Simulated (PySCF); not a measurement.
CH3O3Re, charge +1, quartet, at a GFN2-xTB geometry of the parent state (such geometries of metal compounds can be far from the true shape) (a state made from the parent by changing its charge; the spin is typed, not shown lowest) (core potentials on Re).

Input for PySCF:
```python
from pyscf import gto, scf, dft

mol = gto.M(
    atom='''
Re    0.06874118   -0.12694771   -0.06206747
O     1.20409994    0.71141375   -0.92250863
O     0.49430691   -0.80148520    1.38573825
O    -1.28320559   -0.67670116   -0.83812129
C    -0.89001532    1.64363512    0.80360865
H    -0.15488768    2.19502798    1.39106321
H    -1.71349648    1.32519993    1.44394246
H    -1.26872215    2.27322082   -0.00246365
''',
    basis='def2-sv(p)',
    ecp={'Re': 'def2-sv(p)'},
    charge=1,
    spin=3,
    verbose=5,
)

mf = dft.UKS(mol)
mf.xc = 'tpss'
mf.kernel()
mf.analyze()
```

Task: What does this run give for the <S^2>, total energy, number of basis functions, HOMO energy, nuclear repulsion energy?

Result: 
```
Property                         Result
-------------------------  ------------
<S^2>                             3.767
total energy               -343.1807 Eh
number of basis functions            87
HOMO energy                   -10.73 eV
nuclear repulsion energy    229.0986 Eh
```

These values belong to the quartet on which the SCF converged. The HOMO is its highest occupied α level (-0.394 Eh), which lies above the lowest empty β level (-0.532 Eh). This points to an excited spin state, with a doublet likely lower.

Task: Roughly what does it cost on one core?

Result: around 60 core-seconds (rough).
